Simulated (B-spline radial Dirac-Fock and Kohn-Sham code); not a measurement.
**Fm: non-radiative channels of the 4p1/2 vacancy**

System: the free fermium atom, [Rn] 5f12 7s2.

Method: independent-particle rates on relativistic LDA orbitals of the hole state (multipoles up to L = 3, Coulomb Auger matrix elements, transition energies from Dirac-Fock). Computed with a B-spline atomic structure program. Kinetic energies are configuration averages from the vacuum level; the two-hole energies are estimated from single-hole states.

```
transition  kinetic energy (eV)  width (meV)  share (%)
   N2-N4N6                    –          562        4.5
   N2-N3O3                73.25          336        2.7
   N2-N4N7                    –         1980       15.9
   N2-N5N6                    –         1020        8.2
   N2-N5N7                    –          285        2.3
   N2-N3O4                197.8          221        1.8
   N2-N4O1                203.9          733        5.9
   N2-N3O5                212.8          308        2.5
   N2-N4O2                288.5          613        4.9
   N2-N5O2                354.6          502        4.0
   N2-N4O3                385.4          639        5.1
   N2-N4O4                511.3          332        2.7
   N2-N4O5                525.4          449        3.6
   N2-N6O2                    –          428        3.4
   N2-N7O2                    –          646        5.2
   N2-N7O4                    –          307        2.5
```

A dash stands for an energy that rests on an unreliable hole state.

Coster-Kronig rates are the weakest part of this model and often come out 1.5 to 2.5 times too large. Super-Coster-Kronig decay this fast strains the one-particle picture, and such widths tend to come out too large. The listed channels hold 75 % of the non-radiative rate. Summed by principal shells, of 12.4 eV in all: NNO 56.2 %, NNN 33.0 %, NNP 5.4 %, NOO 4.5 %, NOP 0.7 %, NNQ 0.2 %.
